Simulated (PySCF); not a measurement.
## Relativistic terms along the 6-electron series

Hartree-Fock calculated with PySCF 2.14 for the closed shells 1s1/2, 2s1/2, 2p1/2, each ion in its own even-tempered s, p basis with a Gaussian nucleus. DC is four-component Dirac-Coulomb; Gaunt and Breit enter at first order (for levels, after relaxing the spinors in their mean field); X2C-1e keeps the bare 1/r₁₂; QED is absent.

```csv
ion,E(DC) (hartree),X2C-1e − DC (hartree),Gaunt (hartree),Breit (hartree)
Rb³¹⁺,-1973.412,0.2385,1.128,1.071
Pd⁴⁰⁺,-3121.097,0.4551,2.245,2.129
Xe⁴⁸⁺,-4386.566,0.7384,3.739,3.545
Sm⁵⁶⁺,-5902.183,1.133,5.832,5.530
Yb⁶⁴⁺,-7692.730,1.676,8.670,8.225
Pt⁷²⁺,-9791.374,2.422,12.44,11.81
Ra⁸²⁺,-12918.063,3.780,18.82,17.89
Fm⁹⁴⁺,-17587.362,6.483,29.87,28.46
Hs¹⁰²⁺,-21426.804,9.478,40.19,38.37
```

Problem. With what power of Z does each term grow between Z = 46 and Z = 108?

Solution. X2C-1e − DC: 3.56; Gaunt: 3.38; Breit: 3.39. One-electron relativistic terms scale as Z⁴α² at low Z and faster as Zα grows; two-electron ones (picture change, Gaunt, Breit) as Z³α².

Timing: 9 timed runs behind this took 50 s to 2.2 min of wall time each (median 76 s), on one thread of various Arm Neoverse and Intel Xeon processors. The hosts were shared with other jobs, which can slow a run.
